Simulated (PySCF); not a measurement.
CH2NO, charge -1, singlet, geometry from GFN2-xTB (a state made from the parent by changing its charge); M062X/6-31G** (PySCF).

Input for PySCF:
```python
from pyscf import gto, scf, dft

mol = gto.Mole()
mol.atom = '''
    N     0.894618   -0.770007   -0.053852
    C    -0.274141   -0.220657    0.049682
    O    -0.643587    0.970864    0.008445
    H     1.606458   -0.039875   -0.194280
    H    -1.075245   -1.013047    0.205591
'''
mol.basis = '6-31g**'
mol.charge = -1
mol.spin = 0
mol.verbose = 4
mol.build()

mf = dft.RKS(mol)
mf.xc = 'm062x'
mf.diis = False
mf.max_cycle = 100
mf.kernel()
mf.analyze()
```

Problem. Predict the main parts of the log of this PySCF run.

Solution. 
```
PySCF version 2.14.0

[INPUT] verbose = 4
[INPUT] num. atoms = 5
[INPUT] num. electrons = 24
[INPUT] charge = -1
[INPUT] spin (= nelec alpha-beta = 2S) = 0
[INPUT] symmetry False subgroup None
[INPUT] Mole.unit = angstrom
[INPUT] Symbol           X                Y                Z      unit          X                Y                Z       unit  Magmom
[...]
nuclear repulsion = 64.1336816274904
number of shells = 24
number of NR pGTOs = 95
number of NR cGTOs = 52
basis = 6-31g**
ecp = {}

******** <class 'pyscf.dft.rks.RKS'> ********
method = RKS
initial guess = minao
damping factor = 0
level_shift factor = 0
DIIS disabled
SCF conv_tol = 1e-09
SCF conv_tol_grad = None
SCF max_cycles = 100
direct_scf = True
direct_scf_tol = 1e-13
XC library pyscf.dft.libxc version 7.1.2
    S. Lehtola, C. Steigemann, M. J. T. Oliveira, and M. A. L. Marques,  SoftwareX 7, 1–5 (2018)
XC functionals = m062x
    Y. Zhao and D. G. Truhlar,  Theor. Chem. Acc. 120, 215 (2008)
    Y. Zhao and D. G. Truhlar,  Theor. Chem. Acc. 120, 215 (2008)
radial grids:
    Treutler-Ahlrichs [JCP 102, 346 (1995); DOI:10.1063/1.469408] (M4) radial grids

becke partition: Becke, JCP 88, 2547 (1988); DOI:10.1063/1.454033
pruning grids: <function nwchem_prune>
grids dens level: 3
symmetrized grids: False
atomic radii adjust function: <function treutler_atomic_radii_adjust>
small_rho_cutoff = 0
Set gradient conv threshold to 3.16228e-05
Initial guess from minao.
tot grids = 61720
init E= -169.47934861661
[...]
cycle= 1 E= -169.075373037636  delta_E= 0.404  |g|= 0.808  |ddm|= 2.24
[...]
cycle= 2 E= -169.0037851234  delta_E= 0.0716  |g|= 1.05  |ddm|= 1.81
[...]
cycle= 3 E= -168.90551920857  delta_E= 0.0983  |g|= 1.29  |ddm|= 1.87
[...]
cycle= 4 E= -168.344308920524  delta_E= 0.561  |g|= 2.06  |ddm|= 3.27
[...]
cycle= 5 E= -167.865015446217  delta_E= 0.479  |g|=  2.6  |ddm|= 4.01
[...]
cycle= 6 E= -160.955285909655  delta_E= 6.91  |g|= 4.63  |ddm|= 13.7
[...]
cycle= 7 E= -137.466360795263  delta_E= 23.5  |g|= 7.88  |ddm|=   17
[...]
cycle= 8 E= -126.287319771998  delta_E= 11.2  |g|= 9.09  |ddm|= 14.4
[...]
cycle= 9 E= -124.919542990561  delta_E= 1.37  |g|= 8.88  |ddm|= 13.5
[...]
cycle= 10 E= -123.084534283429  delta_E= 1.84  |g|= 8.98  |ddm|= 13.6
[...]
cycle= 11 E= -125.67370692218  delta_E= -2.59  |g|= 8.82  |ddm|= 13.6
[...]
cycle= 12 E= -122.789952841906  delta_E= 2.88  |g|= 8.86  |ddm|= 13.8
[...]
cycle= 13 E= -126.114252785771  delta_E= -3.32  |g|=  8.8  |ddm|= 13.8
[...]
[...]
[...]
cycle= 81 E= -126.67012109326  delta_E= -3.88  |g|= 8.77  |ddm|=   14
[...]
cycle= 82 E= -122.792089409948  delta_E= 3.88  |g|=  8.7  |ddm|=   14
[...]
cycle= 83 E= -126.670121093306  delta_E= -3.88  |g|= 8.77  |ddm|=   14
[...]
cycle= 84 E= -122.792089409953  delta_E= 3.88  |g|=  8.7  |ddm|=   14
[...]
cycle= 85 E= -126.67012109333  delta_E= -3.88  |g|= 8.77  |ddm|=   14
[...]
cycle= 86 E= -122.792089409957  delta_E= 3.88  |g|=  8.7  |ddm|=   14
[...]
cycle= 87 E= -126.670121093343  delta_E= -3.88  |g|= 8.77  |ddm|=   14
[...]
cycle= 88 E= -122.792089409959  delta_E= 3.88  |g|=  8.7  |ddm|=   14
[...]
cycle= 89 E= -126.67012109335  delta_E= -3.88  |g|= 8.77  |ddm|=   14
[...]
cycle= 90 E= -122.79208940996  delta_E= 3.88  |g|=  8.7  |ddm|=   14
[...]
cycle= 91 E= -126.670121093353  delta_E= -3.88  |g|= 8.77  |ddm|=   14
[...]
cycle= 92 E= -122.79208940996  delta_E= 3.88  |g|=  8.7  |ddm|=   14
[...]
cycle= 93 E= -126.670121093354  delta_E= -3.88  |g|= 8.77  |ddm|=   14
[...]
cycle= 94 E= -122.79208940996  delta_E= 3.88  |g|=  8.7  |ddm|=   14
[...]
cycle= 95 E= -126.670121093355  delta_E= -3.88  |g|= 8.77  |ddm|=   14
[...]
cycle= 96 E= -122.79208940996  delta_E= 3.88  |g|=  8.7  |ddm|=   14
[...]
cycle= 97 E= -126.670121093356  delta_E= -3.88  |g|= 8.77  |ddm|=   14
[...]
cycle= 98 E= -122.79208940996  delta_E= 3.88  |g|=  8.7  |ddm|=   14
[...]
cycle= 99 E= -126.670121093355  delta_E= -3.88  |g|= 8.77  |ddm|=   14
[...]
cycle= 100 E= -122.79208940996  delta_E= 3.88  |g|=  8.7  |ddm|=   14
SCF not converged.
SCF energy = -122.79208940996
**** SCF Summaries ****
Total Energy =                        -122.792089409960028
Nuclear Repulsion Energy =              64.133681627490432
One-electron Energy =                 -341.253622245424140
Two-electron Energy =                  154.327851207973680
Two-electron Coulomb Energy =          178.273133914764202
DFT Exchange-Correlation Energy =      -23.945282706790518
HOMO-LUMO gap [eV] =                     1.934419480186786
**** MO energy ****
[...]
 ** Mulliken pop on meta-lowdin orthogonal AOs  **
 ** Mulliken pop  **
 ** Mulliken atomic charges  **
charge of    0N =     -8.59104
charge of    1C =      1.92690
charge of    2O =      5.96790
charge of    3H =     -1.11535
charge of    4H =      0.81158

WARN: System has nonzero charge -1; the dipole moment is origin-dependent.
Location of origin: [0. 0. 0.]

Dipole moment(X, Y, Z, Debye): -80.79440, 70.71436,  4.78714
```

The run did not converge; its last values are not results.
